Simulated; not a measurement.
The numbers below are computed, except where a source is named.
Species: the ytterbium ion Yb3+. Configuration: [Xe] 4f13. Code: a radial shooting solver on a logarithmic mesh with Libxc functionals. Model: scalar-relativistic Kohn-Sham, SCAN, spin-unpolarised, spherical densities, finite nucleus; meta-GGA in the generalised Kohn-Sham scheme; Fermi nuclear charge, rms radius 5.3108 fm.

Unscreened Slater integrals over Kohn-Sham orbitals (cm^-1).

integral    value
F0(4f,4f)  280700
F2(4f,4f)  131730
F4(4f,4f)   82324
F6(4f,4f)   59135
F0(4f,5p)  171820
F2(4f,5p)   57435
G2(4f,5p)   29382
G4(4f,5p)   22678
F0(4f,5s)  194340
G3(4f,5s)   35124
F0(4f,4d)  311900
F2(4f,4d)  148550
F4(4f,4d)   94601
G1(4f,4d)  173630
G3(4f,4d)  109260
G5(4f,4d)   77304
F0(5p,5p)  142450
F2(5p,5p)   76808
F0(5p,5s)  152790
G1(5p,5s)  101820
F0(5p,4d)  178990
F2(5p,4d)   48458
G1(5p,4d)   13109
G3(5p,4d)   12796
F0(5s,5s)  166500
F0(5s,4d)  204610
G2(5s,4d)   20844
F0(4d,4d)  353830
F2(4d,4d)  179710
F4(4d,4d)  120240

Derived for the open shells (J is the average intra-shell exchange parameter used in DFT+U). 4f: F4/F2 = 0.625, F6/F2 = 0.449, J = (286 F2 + 195 F4 + 250 F6)/6435 = 10650 cm^-1.

The run behind this took 0.11 s of wall time on one thread (processor not recorded).
